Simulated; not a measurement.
Results of a calculation; reference values are marked as such.
Species: Np59+. Configuration: [Ar] 3d10 4s2 4p4.

Level of theory: Dirac Kohn-Sham, LB94 model potential, spin-unpolarised, spherical densities, finite nucleus; open shells fill j = l - 1/2 first; Fermi nuclear charge, rms radius 5.7436 fm (a radial shooting solver on a logarithmic mesh with Libxc functionals).

Energy parts (eV):
kinetic: 889409.53
electron-nucleus: -1709144.79
Hartree: 121338.01
(The LB94 potential has no energy functional, so no total or exchange-correlation energy is given.)

Orbitals (lengths in bohr, moments of r in powers of bohr; <r^-3> diverges for s and p1/2):
orbital  occ.  eigenvalue (eV)      <r^2>  <r^-3>  small-component weight
1s1/2       2        -122593.3  0.0002535       -                1.31e-01
2s1/2       2        -25827.82   0.003713       -                3.10e-02
2p1/2       2        -25089.28   0.002545       -                3.12e-02
2p3/2       4        -21010.36   0.003698   37080                2.63e-02
3s1/2       2        -8989.268    0.02340       -                1.09e-02
3p1/2       2        -8654.690    0.02089       -                1.09e-02
3p3/2       4        -7680.346    0.02646    9613                9.53e-03
3d3/2       4        -7156.216    0.01967    1721                9.38e-03
3d5/2       6        -6956.299    0.02113    1317                9.04e-03
4s1/2       2        -4361.906    0.09113       -                4.97e-03
4p1/2       2        -4214.419    0.08824       -                4.92e-03
4p3/2       2        -3879.293     0.1047    3433                4.44e-03

The highest occupied level is 4p3/2 at -3879.3 eV. Summed over all electrons, <r^2> = 0.9957 bohr^2, which gives a Langevin (diamagnetic) susceptibility term of -0.789 x 10^-6 cm^3/mol. For comparison, the ionisation energy in NIST's Atomic Spectra Database is 3872 eV (theoretical). In exact Kohn-Sham theory the highest level is minus the ionisation energy; the functional's error, spin-orbit coupling or QED terms that a run lacks, the filling of open shells and the uncertainty of a tabulated value can all part the two. The density falls to 0.001 e/bohr^3 at r = 0.76 bohr.

Beside tabulated values, note that spin-unpolarised runs miss the spin-polarisation part of the exchange energy of open shells.

Timing: the calculation behind this needed 0.17 s of wall time on one thread (processor not recorded).
